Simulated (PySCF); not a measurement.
Method: PySCF 2.14.0 with TPSSh-D3(BJ)/def2-TZVP // PBE-D3(BJ)/def2-SVP. Isolated molecules, 0 K electronic values unless said otherwise. One relaxed conformer stands for a flexible species; it need not be the lowest. 

Reference species: [Zn(N(CH3)2)2] (neutral, multiplicity 1).

```yaml
coordination_number: 2
mean_distance_from_the_central_atom_to_its_bonded_neighbours: 1.814 Å
```

Changed species: [Zn(NH2)(N(CH3)2)] (1 of 2 NH2 replaced by N(CH3)2; the reference has 2 of 2 NH2 replaced by N(CH3)2).

Q: Give the shifts of the coordination number and mean distance from the central atom to its bonded neighbours.

A: the coordination number hardly moves; the mean distance from the central atom to its bonded neighbours rises by 0.009 Å, to 1.823 Å.
